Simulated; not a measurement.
Charge is removed step by step from the 7s down level of the rutherfordium ion Rf+, starting from [Rn] 5f14 6d1 7s(up 1, down 1). Calculated with a radial shooting solver on a logarithmic mesh with Libxc functionals: scalar-relativistic Kohn-Sham, r2SCAN, spin-polarised, spherical densities, finite nucleus; open shells are filled with parallel spins first (spin-orbit coupling, left out, can overturn this in heavy ions); meta-GGA in the generalised Kohn-Sham scheme; Fermi nuclear charge, rms radius 5.95 fm (estimated from 0.836 A^(1/3) + 0.57 fm).

removed (e),E - E(0) (eV),eigenvalue (eV),E minus straight line (eV)
0,0.000,-12.259,0.000
0.125,1.577,-12.983,-0.296
0.25,3.243,-13.693,-0.503
0.375,4.997,-14.386,-0.622
0.5,6.836,-15.058,-0.656
0.625,8.758,-15.708,-0.607
0.75,10.760,-16.337,-0.479
0.875,12.838,-16.935,-0.273
1,14.984,-17.370,0.000

Removing the whole electron costs 14.984 eV by Delta-SCF, against 12.259 eV from minus the eigenvalue at the starting occupation. Slater's transition state (half an electron removed) gives 15.058 eV. Integrating minus the eigenvalue over the occupation (Janak's theorem) gives 14.994 eV. In this scalar-relativistic scheme the density is built from large components alone, so the theorem holds only approximately. The mean slope of the eigenvalue, de/dn, is 5.11 eV per electron.

Cost: 9 timed runs behind this took 0.36 to 0.41 s of wall time each (median 0.38 s), on one thread (processor not recorded).
